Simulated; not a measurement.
C$_{4}$H$_{9}$KO (SMILES CC(C)(C)[O][K]), singlet, geometry from GFN2-xTB (such geometries of metal compounds can be far from the true shape). Base run: R2SCAN/STO-3G run with an electronic-structure code.

Geometry (Å):
```xyz
15

K      1.4215     1.4850     0.7357
O     -0.3126     0.2410     0.7664
C     -0.6161    -0.6008    -0.2488
C      0.4840    -1.6649    -0.4773
C     -1.9308    -1.3537     0.0854
C     -0.8356     0.1475    -1.5855
H      0.1957    -2.3699    -1.2527
H      0.6515    -2.2064     0.4505
H      1.4197    -1.1762    -0.7729
H     -1.7950    -1.9032     1.0118
H     -2.2056    -2.0406    -0.7107
H     -2.7241    -0.6272     0.2316
H      0.0909     0.6487    -1.8887
H     -1.6096     0.8987    -1.4482
H     -1.1400    -0.5356    -2.3744
```
Charge 0, spin multiplicity 1.
All else is at the program's defaults.
Base energy -823.76268 Eh.

Each row names what was changed in the base input (with any setting that the change needs).

```tsv
change	ΔE vs base (eV)	<S^2>
base	0.00	0.000
charge = 1; multiplicity = 2	3.14	0.753
reference = unrestricted	0.00	0.049
charge = 2; multiplicity = 1	17.08	0.000
charge = 1; multiplicity = 2; reference = restricted open-shell	3.16	0.750
charge = 0; multiplicity = 3	1.95	2.003
charge = -1; multiplicity = 2	[?]	[?]
charge = 0; multiplicity = 5	[?]	[?]
charge = 1; multiplicity = 4	9.86	3.756
```

Problem. Fill in the missing entries.

Solution. 
- charge = -1; multiplicity = 2, ΔE vs base (eV): 3.93
- charge = -1; multiplicity = 2, <S^2>: 0.752
- charge = 0; multiplicity = 5, ΔE vs base (eV): 12.32
- charge = 0; multiplicity = 5, <S^2>: 6.003

All states are at the same geometry, so the differences are vertical. Another spin state of an ion may lie lower. Anions depend strongly on diffuse functions, and one that lies above the neutral species isn't bound at this level. A row whose <S^2> is well above S(S+1) is a mixture of spin states.
